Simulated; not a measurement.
A relaxation, step by step

C2H8SZn, closed shell, PBE-D4/6-31G. Settings:

```yaml
hamiltonian: {xc: pbe, dispersion: d4}
relax: {f_tol: 0.01, max_steps: 60, escape_saddle: false}
```

Start, the saddle point found with PBE0-D4 in triple zeta (not stationary at another level):

Zn1  (-0.220, -0.277, -0.047)
C2  (0.908, 1.195, 0.970)
C3  (-0.463, -2.190, -0.298)
H4  (-0.219, 1.563, -0.015)
S5  (-1.432, 1.675, -1.086)
H6  (1.916, 0.944, 0.626)
H7  (0.868, 2.287, 1.044)
H8  (0.772, 0.818, 1.988)
H9  (-1.480, -2.470, -0.015)
H10  (-0.326, -2.446, -1.351)
H11  (0.239, -2.776, 0.297)
H12  (-0.564, 1.678, -2.112)
(Å)

```json
{"step": "1", "energy less the last (meV)": "1911.6", "largest force component (eV/Å)": "1.361"}
{"step": "5", "energy less the last (meV)": "1582.9", "largest force component (eV/Å)": "0.922"}
{"step": "9", "energy less the last (meV)": "257.3", "largest force component (eV/Å)": "0.403"}
{"step": "13", "energy less the last (meV)": "47.3", "largest force component (eV/Å)": "0.242"}
{"step": "17 (rejected trial)", "energy less the last (meV)": "46.6", "largest force component (eV/Å)": "0.344"}
{"step": "21", "energy less the last (meV)": "36.3", "largest force component (eV/Å)": "0.072"}
{"step": "25", "energy less the last (meV)": "27.7", "largest force component (eV/Å)": "0.182"}
{"step": "29", "energy less the last (meV)": "17.9", "largest force component (eV/Å)": "0.040"}
{"step": "33", "energy less the last (meV)": "15.8", "largest force component (eV/Å)": "0.076"}
{"step": "37 (rejected trial)", "energy less the last (meV)": "12.9", "largest force component (eV/Å)": "0.185"}
{"step": "41", "energy less the last (meV)": "6.7", "largest force component (eV/Å)": "0.055"}
{"step": "45", "energy less the last (meV)": "3.9", "largest force component (eV/Å)": "0.082"}
{"step": "49", "energy less the last (meV)": "0.8", "largest force component (eV/Å)": "0.032"}
{"step": "53", "energy less the last (meV)": "0.1", "largest force component (eV/Å)": "0.003"}
{"step": "57", "energy less the last (meV)": "0.0", "largest force component (eV/Å)": "0.004"}
```

Step 25, positions (Å) and forces (eV/Å):

```tsv
atom	x	y	z	Fx	Fy	Fz
Zn1	-0.887	-0.344	-0.838	0.018	0.034	0.003
C2	0.886	1.209	1.034	0.031	0.020	-0.013
C3	-0.344	-2.041	-0.180	-0.023	-0.023	-0.008
H4	0.171	1.977	0.698	0.024	-0.026	0.009
S5	-1.823	1.484	-1.729	0.175	0.093	-0.111
H6	1.317	0.686	0.163	-0.026	0.028	0.039
H7	1.702	1.689	1.598	-0.038	-0.027	-0.029
H8	0.375	0.484	1.686	0.008	0.010	-0.012
H9	-1.186	-2.547	0.325	0.008	-0.009	0.005
H10	-0.013	-2.697	-1.004	0.001	-0.009	0.003
H11	0.484	-1.964	0.544	0.004	0.010	0.001
H12	-0.681	2.065	-2.299	-0.182	-0.100	0.114
```

Last step (57):

| atom | x (Å) | y (Å) | z (Å) |
| --- | --- | --- | --- |
| Zn1 | -0.6801 | -0.3619 | -1.0413 |
| C2 | 0.7665 | 1.1305 | 1.0061 |
| C3 | -0.3698 | -2.0007 | -0.1287 |
| H4 | -0.3152 | 1.3250 | 0.9202 |
| S5 | -1.2383 | 1.3435 | -2.3760 |
| H6 | 1.2274 | 1.0458 | 0.0082 |
| H7 | 1.2343 | 1.9710 | 1.5396 |
| H8 | 0.9306 | 0.1995 | 1.5676 |
| H9 | -0.8036 | -1.9860 | 0.8862 |
| H10 | -0.8216 | -2.8481 | -0.6724 |
| H11 | 0.7098 | -2.2071 | -0.0266 |
| H12 | -0.6399 | 2.3887 | -1.6829 |

The run took 48 s on 8 CPU threads of an Arm Neoverse V2 (shared host), with 0.63 GiB of host memory at its peak.
